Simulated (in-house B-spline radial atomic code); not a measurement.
# Ionising Db³⁺ with different functionals

Computed with an all-electron radial atomic-structure program (B-spline basis): four-component Dirac-Coulomb Hamiltonian, Fermi nucleus of rms radius 5.95995 fm, spin-restricted, spherical fractional occupations for the functionals. The ionisation energy is the difference of two self-consistent energies, [Rn] 5f14 6d2 → [Rn] 5f14 6d1, without Breit or QED terms; ε is the level of the shell that loses the electron (mean over j). The electron is taken from both j subshells in proportion to 2j + 1, so the result is a j average, not the step between ground levels.

Hybrids are left out here: with spherical fractional occupations of an open shell their exact exchange keeps a self-interaction that integer-occupation calculations don't have.

| method | rung | ΔSCF (eV) | -ε(6d) (eV) |
| --- | --- | --- | --- |
| LDA VWN5 | LDA | 32.99 | 27.69 |
| relativistic LDA | LDA | 32.99 | 27.70 |
| LDA PW92 | LDA | ? | ? |
| LDA exchange-only | LDA | 31.58 | 26.32 |
| PBE | GGA | 32.58 | 27.29 |
| PBEsol | GGA | ? | ? |
| BLYP | GGA | 32.61 | 27.31 |
| RPBE | GGA | 32.45 | 27.16 |
| PW91 | GGA | 32.67 | 27.38 |
| BP86 | GGA | 32.68 | 27.43 |
| AM05 | GGA | 32.59 | 27.31 |
| OLYP | GGA | 32.43 | 27.11 |

(1) What does PBEsol give?

(2) What does LDA PW92 give?

(3) How do they compare with the NIST value?

Results:

(1) ΔSCF 32.60 eV, and -ε(6d) = 27.33 eV.

(2) ΔSCF 32.98 eV, and -ε(6d) = 27.69 eV.

(3) NIST lists 33 eV ± 1.7 (tabulated theory, ground level to ground level). Errors run from -1.42 to -0.01 eV; all lie within about twice that uncertainty, so the table can't rank the methods.

Time and hardware: 12 timed runs behind this took 4.5 to 5.2 s of wall time each (median 4.7 s), on one thread (processor not recorded).
